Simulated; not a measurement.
Reactions of BBrFH3OSi (`OB(F)[SiH2]Br`).

Computed with an electronic-structure code on PBE0-D4/def2-TZVP structures; ΔE is electronic, products minus reactants. CCSD(T)/CBS adds triple-zeta CCSD(T) − MP2 to the extrapolated MP2 energy (def2 sets, frozen cores). This one scheme is used for every species. DFT in def2-TZVPP. For Br outer-core shells are correlated without core-valence functions, which leaves a few kJ/mol of doubt a bond. Scalar relativity is left out up to krypton. One conformer a species, not always the lowest.

```csv
reaction,CCSD/CBS(def2) (kJ/mol),B2PLYP (kJ/mol),CCSD(T)/CBS(def2) (kJ/mol)
`OB(F)[SiH2]Br` + `BN(C)C` → `CN(C)B(O)F` + `B[SiH2]Br`,62,70,68
`OB(F)[SiH2]Br` + `C=N` → `C=NB(O)F` + `[SiH3]Br`,-74,-78,-71
`OB(F)[SiH2]Br` + `C#CO` → `C#CO[SiH2]Br` + `OBF`,-115,-117,-112
`OB(F)[SiH2]Br` + `[SiH3]O[SiH2][SiH3]` → `OB(F)[SiH2][SiH3]` + `[SiH3]O[SiH2]Br`,-22,-23,-22
`OB(F)[SiH2]Br` + `CNC` → `CN(C)B(O)F` + `[SiH3]Br`,-119,-118,-117
`OB(F)[SiH2]Br` + `O[SiH3]` → `[SiH3]O[SiH2]Br` + `OBF`,-142,-142,-139
`OB(F)[SiH2]Br` + `C=C` → `C=C[SiH2]Br` + `OBF`,-27,-27,-26
`OB(F)[SiH2]Br` + H₂ → `OBF` + `[SiH3]Br`,-43,-45,-37
`OB(F)[SiH2]Br` + `CF` → `OB(F)F` + `C[SiH2]Br`,-261,-258,-258
`OB(F)[SiH2]Br` + `FCO[SiH3]` → `[SiH3]O[SiH2]Br` + `OB(F)CF`,-194,-188,-190
```

Largest T1 diagnostic: 0.014, for `OB(F)[SiH2][SiH3]`.

Wall-clock times of runs on species here: PBE0-D4/def2-TZVP vibrational analysis (22 runs), 0.15 s to 5 min each. They ran on 2 to 4 threads of various AMD EPYC, Arm Neoverse and Intel Xeon processors (where recorded), plus one NVIDIA H100 GPU for 2 of the runs. Some shared hosts and GPUs; development build.
